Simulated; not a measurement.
System: BOH (boron hydroxide, bonded B–O–H; not its isomer HBO, linear H–B=O), net charge 0, singlet state. SMILES: [B]O
Coordinates optimised at B3LYP-D3(BJ)/def2-TZVP:
```
O
H 1 0.9660
B 1 1.2954 2 125.16
```

HF/6-31G* beside other levels, property by property. Terms: no spin-orbit coupling; six Cartesian d functions in 6-31G* and its kin unless marked 5d; open shells spin-unrestricted; non-relativistic; atomisation electronic, to ground-state atoms; each state is the SCF solution reached for its charge and spin; valence correlation only; no dispersion term unless named; 6-311+G** with 5d. CBS(X,Y): correlation extrapolated as X^-3; Hartree-Fock from the larger set (for Q and 5 zeta extrapolated as (X+1)exp(-9√X)). First-principles rows: single points at B3LYP-D3(BJ) geometries, with unscaled harmonic terms from B3LYP/6-31G* at its own minima, enthalpies of formation by atomisation with measured atoms. Levels can end on unlike triplets.

Coupled cluster is a level with limits of its own, used here on species with T1 under 0.025 (0.045 for open shells) and stable references: (a) CCSD(T)/CBS(aug-cc-pVTZ,aug-cc-pVQZ); (b) CCSD(T)/CBS(cc-pVQZ,cc-pV5Z).

```tsv
property	HF/6-31G*	B3LYP/6-311+G**	MP2/6-31G*	B3LYP/def2-TZVPD	to compare with
enthalpy of formation at 298 K (kcal/mol)	75.6	-5.3	8.7	-7.9	-9.5 coupled cluster (b)
atomisation energy (kcal/mol)	179.6	260.5	246.4	263.1	264.7 coupled cluster (b)
vertical ionisation energy to the doublet (eV)	8.48	9.89	9.09	9.88	9.95 coupled cluster (a)
vertical triplet-singlet gap, E(triplet) - E(singlet) (eV)	2.11	2.96	2.79	2.97	3.14 coupled cluster (a)
```

As the rows show:
- enthalpy of formation at 298 K: HF/6-31G* lies 85.1 kcal/mol above coupled cluster.
- atomisation energy: HF/6-31G* lies 85.1 kcal/mol below coupled cluster.
- vertical ionisation energy to the doublet: HF/6-31G* lies 1.47 eV below coupled cluster.
- vertical triplet-singlet gap, E(triplet) - E(singlet): HF/6-31G* lies 1.03 eV below coupled cluster.

The properties are those with a value to compare with, at most eight drawn at random. No case is left out for the size of its miss. Left out are saddle points of the reference geometry, anions that the best level run finds unbound, excited spin states, species near biochemistry, 298 K rows of species without real B3LYP wavenumbers, cases with under five habitual levels, runs that failed or that the program found above a lower state of the same kind, table entries that another table contradicts, and a share of species set aside by lot.
